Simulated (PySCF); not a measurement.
Several structures and their simulated spectra, in scrambled order.

A. SMILES FC(C1=CC(C#N)=CO1)=O
B. `CP(C)C(F)(F)F`
C. SMILES C[C@H]1C=C(F)C1
D. SMILES C=CC(=C)CF

Spectrum 1. 13C{1H} NMR (computed): δ 142.4 (C), 12.2 (CH3).

Spectrum 2. 13C{1H} NMR (computed): δ 149.5 (C, d, J = 12.2 Hz), 144.5 (CH, d, J = 2.6 Hz), 123.1 (CH2, d, J = 14.4 Hz), 117.8 (CH2), 85.7 (CH2, d, J = 226.5 Hz).

Spectrum 3. 13C{1H} NMR (computed): δ 163.2 (C), 117.2 (CH), 43.1 (CH2), 28.0 (CH), 22.0 (CH3).

Spectrum 4. 13C{1H} NMR (computed): δ 162.1 (CH), 154.8 (C), 146.8 (C), 135.8 (CH), 115.8 (C), 108.1 (C).

- GFN2-xTB geometry
- σ from GIAO-PBE0/pcSseg-1
- spin–spin couplings from B3LYP/pcJ-1 (spin–dipole term left out of most H,H and C,H couplings)
- run in PySCF 2.14.0 with density-fitted response routines
- one computed conformer, equivalent nuclei averaged, relativity neglected, no solvent model

Shifts are taken against calculated references (same method and geometry level): TMS for 13C (σref 186.93). Splittings of carbon signals by F and P are missing where no couplings were computed. One-bond C–F couplings are unscaled and too large by tens of Hz. Shifts are as computed. Against solution values, carbons near 30 ppm lie about +3 ppm off and those near 130 ppm about +5 ppm. Of 1211 compounds with measured shifts, 218 miss one by over three times the rms of a fit or turn the order of signals round; such compounds aren't used in these exercises.

Task: Match each spectrum to its structure.

Result: 1–B, 2–D, 3–C, 4–A.

- Spectrum 1 (B): 2 13C signals; δC 142.4 is a CF3 carbon; δC 12.2 is a methyl carbon bonded to P.
- Spectrum 2 (D): 5 13C signals; δC 149.5 is a fully substituted alkene carbon; δC 144.5 is an alkene CH.
- Spectrum 3 (C): 5 13C signals; δC 163.2 is a fully substituted alkene carbon; δC 117.2 is an alkene CH.
- Spectrum 4 (A): 6 13C signals; δC 135.8 is an aromatic CH; δC 115.8 is a nitrile carbon.

Wall times: B3LYP/pcJ-1 indirect spin-spin coupling (13 atoms), 27 s; PBE0/pcSseg-1 NMR shielding (4 runs, 12 to 13 atoms), 12 to 97 s each. They ran on one thread of AMD EPYC (where recorded). Each time covers all that its run computed. Some hosts were shared with other jobs.
